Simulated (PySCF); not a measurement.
CH3FO2Si, SMILES O=C(O)[SiH2]F. Heavy atoms are numbered as in [O:1]=[C:2]([OH:3])[SiH2:4][F:5]. Hydrogens are named by the atom that carries them.

The structure is a stationary point at PBE0-D3(BJ)/def2-SVP. This is a generated structure with no PubChem entry under its InChIKey; it may be hypothetical. Other conformers were not sampled.

These are PBE0/def2-TZVP (PySCF) values and carry that method's errors.

ESP charges are fitted to the potential on shells at 1.4 to 2.0 van der Waals radii. Atomic charges (e), one atom of each kind:

```csv
atom,ESP fit,Löwdin,meta-Löwdin,IAO
O1,-0.50,0.11,-0.44,-0.45
C2,0.51,___,0.30,0.27
O3 (OH),-0.54,___,-0.44,-0.47
Si4 (SiH2),0.44,0.27,0.90,1.06
F5,-0.24,___,-0.50,-0.54
H on O3,0.44,0.19,0.35,0.37
H on Si4,-0.05,-0.02,-0.09,-0.13
```

**Question.** What belongs in the gaps? (The exact figures need the calculation; the answer reports its results.)

**Answer.** 
- C2, Löwdin: -0.62
- O3 (OH), Löwdin: 0.11
- F5, Löwdin: -0.01

**Question.** Give the Mayer and Wiberg (Löwdin basis) orders of the bonds. (Estimate from the structure and the level; the computed values follow.)

**Answer.** 
```tsv
bond	Mayer	Wiberg
O1–C2	1.96	2.71
C2–O3	1.21	1.87
C2–Si4	0.90	1.02
Si4–F5	1.10	1.71
```
